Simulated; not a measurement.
Fl, configuration [Rn] 5f14 6d10 7s2 7p2 (a chosen configuration; the ground configuration is not known).

Method: Dirac Kohn-Sham, AM05, spin-unpolarised, spherical densities, point nucleus; open shells are shared between the two j in proportion to 2j + 1; computed with a radial shooting solver on a logarithmic mesh with Libxc functionals.

Energy parts (eV):
part                       energy
total                 -1358892.43
kinetic                2046047.53
electron-nucleus      -3865348.29
Hartree                 479747.50
exchange-correlation    -19339.18

Orbitals (lengths in bohr, moments of r in powers of bohr):
orbital      occ.  eigenvalue (eV)   <1/r>       <r>
1s1/2           2        -202836.1   203.3  0.009366
2s1/2           2        -41612.32   54.72   0.03850
2p1/2           2        -40294.08   54.19   0.02984
2p3/2           4        -28201.80   29.36   0.04371
3s1/2           2        -11185.02   18.84    0.1027
3p1/2           2        -10609.79   18.61   0.09510
3p3/2           4        -7673.686   11.99    0.1198
3d3/2           4        -6888.272   11.90    0.1020
3d5/2           6        -6403.024   10.98    0.1086
4s1/2           2        -3222.737   7.925    0.2207
4p1/2           2        -2953.544   7.761    0.2167
4p3/2           4        -2111.773   5.517    0.2618
4d3/2           4        -1728.488   5.352    0.2529
4d5/2           6        -1596.649   5.023    0.2645
4f5/2           6        -1093.949   4.814    0.2435
4f7/2           8        -1054.922   4.692    0.2489
5s1/2           2        -852.8153   3.645    0.4353
5p1/2           2        -734.1971   3.511    0.4429
5p3/2           4        -489.2302   2.643    0.5305
5d3/2           4        -326.9577   2.443    0.5586
5d5/2           6        -293.1045   2.306    0.5841
5f5/2           6        -100.5871   1.948    0.6672
5f7/2           8         -93.2159   1.897    0.6831
6s1/2           2        -163.1146   1.627    0.8806
6p1/2           2        -119.9949   1.504    0.9383
6p3/2           4         -66.7434   1.132     1.167
6d3/2           4         -19.4585  0.8765     1.488
6d5/2           6         -15.1240  0.8093     1.602
7s1/2           2         -15.5826  0.6033     2.156
7p1/2    0.666667          -6.6543  0.4793     2.690
7p3/2     1.33333          -2.4640  0.3160     4.000

The highest occupied level is 7p3/2 at -2.464 eV. The density falls to 0.001 e/bohr^3 at r = 4.79 bohr.

Timing: the run behind this took 0.36 s of wall time on one thread (processor not recorded).
